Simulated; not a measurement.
Program: an electronic-structure code.

The input (input.yaml):

```yaml
crystal:
  periodic: [false, false, false]
  atoms:
    - { symbol: C, position_ang: [-0.93187, -2.048705, -0.454458] }
    - { symbol: B, position_ang: [-0.123431, -1.207691, 0.60257] }
    - { symbol: C, position_ang: [0.159755, 0.318414, 0.428996] }
    - { symbol: Si, position_ang: [2.042908, 0.343559, -0.039801] }
    - { symbol: O, position_ang: [-0.608805, 0.991498, -0.628995] }
    - { symbol: Al, position_ang: [-1.49192, 2.367019, -0.173736] }
    - { symbol: H, position_ang: [-1.307443, -1.441822, -1.289925] }
    - { symbol: H, position_ang: [-1.791439, -2.537338, 0.035365] }
    - { symbol: H, position_ang: [-0.315408, -2.866303, -0.863753] }
    - { symbol: H, position_ang: [0.347976, -1.749273, 1.535162] }
    - { symbol: H, position_ang: [0.129812, 0.846246, 1.411143] }
    - { symbol: H, position_ang: [2.336072, -0.558252, -1.128835] }
    - { symbol: H, position_ang: [2.372447, 1.690033, -0.449724] }
    - { symbol: H, position_ang: [2.853453, -0.011875, 1.102246] }
    - { symbol: H, position_ang: [-2.277158, 2.987493, -1.284916] }
    - { symbol: H, position_ang: [-1.417849, 2.854296, 1.243063] }
magnetization:
  spin_polarized: true
basis:
  gaussian: { orbitals: STO-3G }
hamiltonian:
  xc: b3lyp
md:
  timestep: 0.5
  n_steps: 25
  ensemble: NVE
  temperature: 1000.0
  initial_velocities: maxwell_boltzmann
  seed: 52050
  friction: 0.005
```

Command:

```bash
$ dft run input.yaml --threads 1 --pin off --max-ram 2048MiB --backend cpu --events-out ev --progress --plain --runs-dir out
```

Task: What happens when this is run?

Result: The program refused the input.

```
Error: YAML parse error: error: line 29 column 13: unknown variant `NVE`, expected one of nve, nve_milne, nvt_langevin, nvt_nose_hoover, npt_langevin
  --> <input>:29:13
   |
27 |   timestep: 0.5
28 |   n_steps: 25
29 |   ensemble: NVE
   |             ^ unknown variant `NVE`, expected one of nve, nve_milne, nvt_langevin, nvt_nose_hoover, npt_langevin
30 |   temperature: 1000.0
31 |   initial_velocities: maxwell_boltzmann
```

Time and hardware: the B3LYP/STO-3G dynamics run behind this (16 atoms in its input) lasted 0.03 s of wall time on one thread of Arm Neoverse V2. The host was shared with other jobs. The program was a development build.
